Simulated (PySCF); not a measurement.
Structure from 2D NMR

Compound of formula C₉H₈FP. Correlations simulated from computed shifts and the bond graph:

HSQC (one-bond C–H):
```csv
δH,δC
7.87,135.7
7.70,133.7
7.66,126.0
7.53,130.5
2.35,11.6
```

COSY cross peaks (H two or three bonds apart, from the bond graph; peaks can be absent where the dihedral angle is near 90°):
```csv
δH,δH
7.87,7.53
7.70,7.66
7.70,7.53
```

HMBC (two and three bonds, from the bond graph):
```csv
δH,δC
7.87,"151.2, 138.6, 133.7, 130.5"
7.70,"151.2, 135.7, 130.5, 126.0"
7.66,"151.2, 138.6, 133.7, 133.3, 130.5"
7.53,"138.6, 135.7, 133.7, 126.0"
5.28,"178.6, 151.2, 138.6, 135.7, 133.3"
2.35,"178.6, 151.2, 133.3"
```

Carbons without hydrogens: δ 178.6, 151.2, 138.6, 133.3.

Gas phase, equivalent nuclei averaged, non-relativistic, single conformer. Geometry from GFN2-xTB; σ from GIAO-PBE0/pcSseg-1; PySCF.

δ = σ(ref) − σ, references computed at the same level: ¹H (σ = 31.72 ppm), ¹³C (σ = 186.93 ppm) vs TMS.

Exchangeable hydrogens are left out of these lists.

Question: Assemble the structure.

Answer: `c12c(C)c(F)[pH]c1cccc2`.

Mapped SMILES: `[CH3:1][c:2]1[c:3]([F:4])[pH:5][c:6]2[cH:7][cH:8][cH:9][cH:10][c:11]12`. Each H is labelled by its parent atom.

1. δC 178.6 is C3, a unsaturated ring carbon.
2. δC 151.2 is C11, a ring-fusion aromatic carbon.
3. δC 138.6 is C6, a ring-fusion aromatic carbon.
4. δC 135.7 is C7, an aromatic CH (δH 7.87).
5. δC 133.7 is C9, an aromatic CH (δH 7.70).
6. δC 133.3 is C2, a unsaturated ring carbon.
7. δC 130.5 is C8, an aromatic CH (δH 7.53).
8. δC 126.0 is C10, an aromatic CH (δH 7.66).
9. δC 11.6 is C1, a methyl carbon on an unsaturated ring (δH 2.35).
10. HMBC from δH 7.87 reaches the proton-free carbons C11, C6.
11. HMBC from δH 7.70 reaches the proton-free carbon C11.
12. HMBC from δH 7.66 reaches the proton-free carbons C11, C6, C2.
13. HMBC from δH 7.53 reaches the proton-free carbon C6.
14. COSY links 7.87–7.53, 7.70–7.66, 7.70–7.53.

This is the structure that produced the data.

Shifts are as computed. Against solution values, carbons near 30 ppm lie about +3 ppm off and those near 130 ppm about +5 ppm. Of 1211 compounds with measured shifts, 218 miss one by over three times the rms of a fit or turn the order of signals round; such compounds aren't used in these exercises.

Run time: the PBE0/pcSseg-1 NMR shielding run behind this (19 atoms in its input) took 84 s of wall time on one thread of Arm Neoverse N1, with a peak memory of 1.1 GiB. The host was shared with other jobs.
